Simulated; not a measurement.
Reactions of `S[SiH2][CH2][GeH3]`.

Program: an electronic-structure code. Geometries: PBE0-D4/def2-TZVP. ΔE: electronic, gas phase. CBS: MP2 limit from def2 TZ/QZ plus the TZ coupled-cluster correction, frozen cores. This one scheme is used for every species. Open shells (•) are unrestricted, without spin–orbit coupling. For Br, Ga, Ge outer-core shells are correlated without core-valence functions, which leaves a few kJ/mol of doubt a bond. Scalar relativity is left out up to krypton. One conformer a species, not always the lowest. Close contacts that the SMILES don't draw, and that count in the energies: Br···Ga 2.83 Å in `[CH3][GaH][CH2]Br`; S···Ga 2.84 Å in `[CH3][GaH][SiH2]S`.

Question: Order these by ΔE at CCSD(T)/CBS, lowest first. (An estimate is asked.)
A. `S[SiH2][CH2][GeH3]` + H₂O → `O[SiH2][CH2][GeH3]` + H₂S
B. `S[SiH2][CH2][GeH3]` → `S[CH2][GeH3]` + `[SiH2]`
C. `S[SiH2][CH2][GeH3]` → `[SiH3]S[CH2][GeH3]`
D. `S[SiH2][CH2][GeH3]` + `[CH3][GaH][CH2]Br` → `[CH3][GaH][SiH2]S` + `[GeH3][CH2]CBr`
E. `S[SiH2][CH2][GeH3]` + `C=[N][AlH][NH2]` → `N[SiH2][CH2][GeH3]` + `C=[N][AlH][SH]`
F. `S[SiH2][CH2][GeH3]` + `CO[SiH](Cl)Cl` → `Cl[SiH](Cl)[O][GeH3]` + `CC[SiH2]S`
G. `S[SiH2][CH2][GeH3]` → `[CH2][GeH3]`• + `[SiH2]S`•
H. `S[SiH2][CH2][GeH3]` + CH₃SH → `CS[CH2][GeH3]` + `[SiH3]S`

Answer: F (-21.5 kcal/mol), A (-7.0 kcal/mol), E (-3.3 kcal/mol), D (+8.6 kcal/mol), H (+14.1 kcal/mol), C (+16.0 kcal/mol), B (+85.9 kcal/mol), G (+93.8 kcal/mol).

Largest T1 diagnostic: 0.016, for `[SiH2]S`•.

Wall times of runs on species here (3 to 13 atoms): PBE0-D4/def2-TZVP relaxation (21 runs), 0.6 s to 3 min each on 2 to 4 threads, plus one NVIDIA H100 GPU for one of the runs; PBE0-D4/def2-TZVP vibrational analysis (16 runs), 0.8 s to 3.5 min each on 2 to 4 threads. They ran on various AMD EPYC, Arm Neoverse and Intel Xeon processors (where recorded). Some hosts and some GPUs were shared with other jobs. The program was a development build.
